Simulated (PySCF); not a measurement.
Compound: (Me2Al-mu-CCH)2, C8H14Al2.
Geometry (PBE0-D3(BJ)/def2-SVP, Å), atoms numbered from 1 in this order:
```xyz
24
C8H14Al2 angstrom
Al    -0.5414   -0.3170   -1.2720
C     -0.8718    1.2207   -2.4373
C     -0.8546   -2.2074   -1.6702
C     -1.4305    0.1034    0.5760
C     -2.5724    0.1873    1.0175
Al     0.5332    0.3097    1.2802
C      0.8778   -1.1894    2.4911
C      0.8277    2.2162    1.6140
C      1.4237   -0.1439   -0.5564
C      2.5514   -0.2518   -1.0280
H     -1.9401    1.3016   -2.6988
H     -0.5772    2.1640   -1.9501
H     -0.3027    1.1405   -3.3785
H     -0.5693   -2.8534   -0.8246
H     -1.9194   -2.3958   -1.8876
H     -0.2722   -2.5312   -2.5489
H     -3.5741    0.2617    1.4078
H      0.6039   -2.1518    2.0301
H      1.9449   -1.2425    2.7648
H      0.2988   -1.0898    3.4244
H      1.8906    2.4257    1.8207
H      0.2435    2.5639    2.4823
H      0.5309    2.8272    0.7466
H      3.5412   -0.3484   -1.4431
```

The closed-shell ground state was solved at several levels (PySCF, density fitting, gas phase, non-relativistic).

```
                          level  basis functions  HOMO (eV)  LUMO (eV)  gap (eV)  dipole (D)
 PBE0/pcSseg-1 (pcSseg-2 on Al)              292      -7.32      -1.13      6.19        0.07
B3LYP/pcSseg-1 (pcSseg-2 on Al)              292      -7.10      -1.34      5.76        0.07
  PBE/pcSseg-1 (pcSseg-2 on Al)              292      -6.11      -2.02      4.09        0.07
```

Problem. Estimate the row for B3LYP/def2-SVPD, a basis of 320 functions; the other rows only guide the guess.

Solution. HOMO -7.14 eV, LUMO -1.40 eV, gap 5.74 eV, dipole 0.07 D.

Problem. Over all these levels, which gives the widest orbital gap and which the narrowest?

Solution. PBE0/pcSseg-1 (pcSseg-2 on Al) (global hybrid, 25 % exact exchange) has the widest, 6.19 eV, and PBE/pcSseg-1 (pcSseg-2 on Al) (GGA) the narrowest, 4.09 eV. The two share the basis. From the narrowest to the widest the HOMO moves by -1.21 eV and the LUMO by +0.89 eV.

Problem. In the pcSseg-1 (pcSseg-2 on Al) basis, how does the gap go with the fixed share of exact exchange?

Solution. PBE (0 %) 4.09 eV; B3LYP (20 %) 5.76 eV; PBE0 (25 %) 6.19 eV. Each rise in the share widens the gap here.

Problem. How far do the dipole and the HOMO energy spread over the levels?

Solution. The dipole runs from 0.07 to 0.07 D (mean 0.07 D) and the HOMO from -7.32 to -6.11 eV.

One conformer stands for the species.

Wall time of the runs with 24 atoms in the input: B3LYP/pcSseg-1 Al:pcSseg-2 NMR shielding, 38 s; PBE/pcSseg-1 Al:pcSseg-2 NMR shielding, 43 s; PBE0/pcSseg-1 Al:pcSseg-2 NMR shielding, 47 s; TDDFT B3LYP/def2-SVPD, 71 s. They ran on 2 threads of Intel Xeon 6975P-C. This isn't a like-for-like benchmark. The hosts were shared with other jobs, which can slow a run.
